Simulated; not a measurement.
Reactions of Cl3GeHSe, SMILES `[Cl][Ge]([Cl])([Cl])[SeH]`.

Gas-phase electronic energies from the program, PBE0-D4/def2-TZVP geometries. CCSD(T)/CBS adds triple-zeta CCSD(T) − MP2 to the extrapolated MP2 energy (def2 sets, frozen cores). This one scheme is used for every species. Elements past krypton have def2 core potentials. For Br, Ge, I, Se outer-core shells are correlated without core-valence functions, which leaves a few kJ/mol of doubt a bond. Scalar relativity is left out up to krypton. Each species was taken in one conformer, which may not be the lowest.

```tsv
reaction	MP2/CBS(def2) (kJ/mol)
`[Cl][Ge]([Cl])([Cl])[SeH]` + `C#C` → `C#[C][Ge]([Cl])([Cl])[Cl]` + H₂Se	50
`[Cl][Ge]([Cl])([Cl])[SeH]` + HBr → `[Cl][Ge]([Cl])([Cl])[Br]` + H₂Se	-10
`[Cl][Ge]([Cl])([Cl])[SeH]` + HI → `[Cl][Ge]([Cl])([Cl])[I]` + H₂Se	-21
`[Cl][Ge]([Cl])([Cl])[SeH]` + `C=CF` → `C=C(F)[SeH]` + `[Cl][GeH]([Cl])[Cl]`	108
`[Cl][Ge]([Cl])([Cl])[SeH]` + NH₃ → `[NH2][Ge]([Cl])([Cl])[Cl]` + H₂Se	46
```

Q: Give the CCSD(T)/CBS values in the same order. (An estimate is asked.)

A: Computed: 47, -10, -17, 104, 40 kJ/mol.

Largest T1 diagnostic: 0.013, for `C#C`.

Wall-clock times of runs on species here: PBE0-D4/def2-TZVP vibrational analysis (13 runs), 3.5 s to 2.7 min each. They ran on 2 to 4 threads of various AMD EPYC and Arm Neoverse processors (where recorded), plus one NVIDIA H100 GPU for one of the runs. Some shared hosts and GPUs; development build.
